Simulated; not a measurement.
`N[SiH2][AlH2]` + `O=C[TeH]` → `O=C[Te][SiH2][AlH2]` + NH₃ at 298.15 K and 1 bar (ligand exchange at the Si–N bond).

Computed with an electronic-structure code on PBE0-D4/def2-TZVP structures; ΔE is electronic, products minus reactants. CCSD(T)/CBS adds triple-zeta CCSD(T) − MP2 to the extrapolated MP2 energy (def2 sets, frozen cores). This one scheme is used for every species. def2 core potentials past Kr. For Te outer-core shells are correlated without core-valence functions, which leaves a few kJ/mol of doubt a bond. Each species was taken in one conformer, which may not be the lowest. Close contacts that the SMILES don't draw, and that count in the energies: Al···Te 2.86 Å in `O=C[Te][SiH2][AlH2]`.

```
              species  CCSD(T)/CBS energy (Eh)  H − E (kJ/mol)  S (J/(mol·K))
      `N[SiH2][AlH2]`               -589.40062           166.8          328.8
           `O=C[TeH]`               -382.12128            78.3          289.9
`O=C[Te][SiH2][AlH2]`               -915.03657           155.3          402.8
                  NH₃                -56.50880           100.5          192.4
```

H − E and S are ideal-gas, rigid-rotor, harmonic terms from PBE0-D4/def2-TZVP, for one conformer and one mirror image of each species. 1 Eh = 2625.50 kJ/mol, R = 8.31446 J/(mol·K).

Question: By hand: ΔE, ΔH, ΔS and ΔG.

Answer: ΔE = (-915.03657) + (-56.50880) − (-589.40062) − (-382.12128) = -0.02347 Eh = -61.6 kJ/mol. Δ(H − E) = 155.3 + 100.5 − 166.8 − 78.3 = 10.7, so ΔH = -50.9 kJ/mol. ΔS = 402.8 + 192.4 − 328.8 − 289.9 = -23.5 J/(mol·K). ΔG = -50.9 − 298.15 × (-23.5)/1000 = -43.9 kJ/mol.

Question: By hand: the equilibrium constant, and the temperature at which ΔG would vanish if ΔH and ΔS stayed fixed.

Answer: log₁₀ K = −ΔG/(RT ln 10) = 7.7. ΔG = 0 at ΔH/ΔS = 2166 K.

ΔH outweighs TΔS. A doubt of 5 kJ/mol in ΔE shifts log₁₀ K by 0.9 here. Other conformers and mirror images would add mixing entropy, several J/(mol·K) or more a flexible species. Modes under 60 cm⁻¹, often nearly free rotors, make the harmonic entropy too high. These are equilibria of isolated gas molecules and say nothing of rates. Largest T1 diagnostic: 0.016 (customary marks: 0.02 for closed shells, 0.045 for open ones).

Wall-clock times of runs on species here (4 to 10 atoms): PBE0-D4/def2-TZVP relaxation (4 runs), 2.4 to 63 s each; PBE0-D4/def2-TZVP vibrational analysis (4 runs), 7.5 s to 3.6 min each. They ran on 2 to 4 threads of various AMD EPYC and Arm Neoverse processors. The hosts were shared, and the program was a development build.
